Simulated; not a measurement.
```yaml
crystal:
  periodic: [true, true, true]
  atoms:
    - {symbol: N, position_ang: [-0.418273, -1.531727, -0.931163]}
    - {symbol: Si, position_ang: [0.072865, -0.968741, 0.603679]}
    - {symbol: Cl, position_ang: [2.087451, -1.360987, 1.070464]}
    - {symbol: Al, position_ang: [-0.083032, 1.469440, 0.649642]}
    - {symbol: O, position_ang: [-0.039048, 2.123013, -0.919187]}
    - {symbol: H, position_ang: [-0.478426, -2.516102, -1.139245]}
    - {symbol: H, position_ang: [-0.202021, -0.990304, -1.753074]}
    - {symbol: H, position_ang: [-0.666845, -1.761694, 1.618546]}
    - {symbol: H, position_ang: [-0.157500, 2.426224, 1.913759]}
    - {symbol: H, position_ang: [-0.032071, 3.059777, -1.110519]}
basis:
  gaussian: {orbitals: aug-pcseg-2}
total_charge: 1
magnetization: {spin_polarized: true, initial_magnetization: 1}
hamiltonian: {xc: {name: revPBE0}}
output: {forces: true}
```

```sh
$ dft run in.yaml --threads 4 --pin off --events-out ev --progress --plain --max-ram 10444MiB
```

Output, abridged:

```
Error: YAML parse error: error: line 2 column 3: crystal: missing field `lattice` (a structure is typed as `lattice` and `atoms`, a molecule's as `atoms` in Å alone, or read from a run's directory, `checkpoint`)
 --> <input>:2:3
1 | crystal:
2 |   periodic: [true, true, true]
3 |   atoms:
4 |     - {symbol: N, position_ang: [-0.418273, -1.531727, -0.931163]}
```

Q: Something in this input is off. What?

A: The molecule is marked periodic without a cell. The program refused the input.
